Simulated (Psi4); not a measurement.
The Psi4 input:
```
memory 2 GB

molecule mol {
0 3
C    -1.139456    0.253716   -0.272356
C     0.375661    0.320014   -0.091012
O     1.057546   -0.673674    0.339743
H    -1.481807    1.152141   -0.776477
H    -1.661404    0.151182    0.684314
H    -1.346193   -0.622051   -0.883455
H     0.611806    1.265735    0.437877
}

set {
  basis def2-sv(p)
  reference uks
}

energy('m06-2x')
print_variables()
```

Problem. What does this run give for the number of basis functions, nuclear repulsion energy, <S^2>?

Solution. 
```
Property                        Value
-------------------------  ----------
number of basis functions          50
nuclear repulsion energy   68.0974 Eh
<S^2>                           2.006
```

The molecule is acetaldehyde in a triplet state, an excited state, since its ground state is a singlet. Only <S^2> depends on the state on which the SCF converged, which isn't shown to be the lowest triplet. The other two values follow from the basis set and the geometry.

Problem. Roughly what does it cost on one core?

Solution. roughly 19 core-seconds.
